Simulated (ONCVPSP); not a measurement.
## Bk (Z = 97), ONCV: configuration errors across variants

* Element: Bk
* Generator: ONCVPSP 4.0.1
* Type: optimised norm-conserving Vanderbilt (ONCV)
* Functional: LDA (Perdew-Zunger)
* Relativity: scalar-relativistic
* Frozen core: [Xe] 4f14 5d10
* Valence charge: 19
* Reference configuration: 5f9 6s2 6p6 7s2
* Partial waves: 6s+7s: rc 2.25 bohr, ncon 4, nbas 8, qcut 4.3 1/bohr, 2 projectors; 6p: rc 2.10 bohr, ncon 3, nbas 7, qcut 6.9 1/bohr, 2 projectors, debl 2.7 Ha; d scattering state at 0.15 Ha: rc 2.35 bohr, ncon 4, nbas 8, qcut 3.7 1/bohr, 2 projectors, debl 2.8 Ha; 5f: rc 1.45 bohr, ncon 4, nbas 9, qcut 14.1 1/bohr, 2 projectors, debl 2.6 Ha
* Local potential: polynomial inside 1.05 bohr (lpopt 4, dvloc0 0 Ha)
* Core correction: Teter function, fcfact 6, rcfact 1.65

In the d channel the program set the typed energies aside and used 0.050, 2.850 Ha.

All-electron excitation energies from the reference (eV): (1) 5f9 6s2 6p6 7s1 6.789; (2) 5f9 6s2 6p6 7s0 19.233; (3) 5f8 6s2 6p6 7s0 44.084; (4) 5f9 6s2 6p6 7s0 7p1 11.149.

A true bound ghost makes a file unfit for plane-wave use even where its test errors are small: the radial tests pick states by their node count and pass the ghost by.

Errors AE − PS in meV (a dash: test not solved or not reliable):

```csv
change,(1),(2),(3),(4),bound ghosts,GHOST(+) flags above zero
base,-5.3,-16,-31,-10,s,"p, d"
s: qcut 2.6,-5.7,-19,-48,-14,s,"p, d"
s: qcut 3.2,-5.6,-18,-44,-13,s,"p, d"
s: qcut 3.8,-5.4,-17,-38,-12,s,"p, d"
s: qcut 4.4,-5.3,-16,-30,-9.9,s,"p, d"
s: qcut 4.8,-5.3,-15,-25,-9.2,s,"p, d"
s: qcut 5.8,-5.3,-15,-16,-8.2,s,"p, d"
s: qcut 6.3,-5.3,-15,-14,-8.1,s,"p, d"
```

Task: Give the same row for: s: qcut 5.4.

Result: -5.3, -15, -19, -8.5; bound ghosts: s; GHOST(+) flags above zero: p, d.

Timing: 9 timed runs behind this took 4.7 to 5.5 s of wall time each (median 4.7 s), on one thread (processor not recorded).
